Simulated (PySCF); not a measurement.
Al(Cl)3(OH2) (AlCl3H2O), SMILES O.[Cl][Al]([Cl])[Cl] (of its parts, which are bonded in the computed structure), neutral, multiplicity 1. Atoms are numbered in the order given.

```xyz
7

Al     0.0266    -0.0548     0.0000
Cl     0.1679    -2.1548     0.0000
Cl     0.4765     0.9593     1.8149
Cl     0.4765     0.9593    -1.8149
O     -1.8935     0.3685     0.0000
H     -2.1267     0.8910    -0.7878
H     -2.1267     0.8910     0.7878
```

Geometry: B3LYP-D3(BJ)/def2-SVP. The structure was generated by enumeration; whether it is a known compound was not checked.

Two levels are set side by side: PBE/pcSseg-1 (PySCF) and KT2/pcSseg-1 (PySCF). GIAO shifts against H2O (¹⁷O), HCl (³⁵Cl), TMS (¹H) at the same level; non-relativistic, no solvent, atoms listed together averaged. Without spin–orbit terms, shifts of atoms bonded to Cl or Br come out too high at both levels. Differences are taken from unrounded values.

| quantity | KT2 |
|---|---|
| δ(³⁵Cl) of Cl2, Cl3, Cl4 (ppm) | 20.8 |
| δ(¹⁷O) of O5 (ppm) | 70.2 |
| δ(¹H) of H6, H7 (ppm) | 3.61 |

Q: What does PBE give, and how far is it from KT2? (Estimate from the structure and the level; the computed values follow.)

A: 
```json
[
 {"quantity": "δ(³⁵Cl) of Cl2, Cl3, Cl4 (ppm)", "PBE": "15.4", "PBE minus KT2": "-5.3"},
 {"quantity": "δ(¹⁷O) of O5 (ppm)", "PBE": "73.5", "PBE minus KT2": "3.4"},
 {"quantity": "δ(¹H) of H6, H7 (ppm)", "PBE": "3.56", "PBE minus KT2": "-0.06"}
]
```

Rough cost on one machine, each run with all the roots and properties that it gave: KT2 against PBE within a factor of 2.
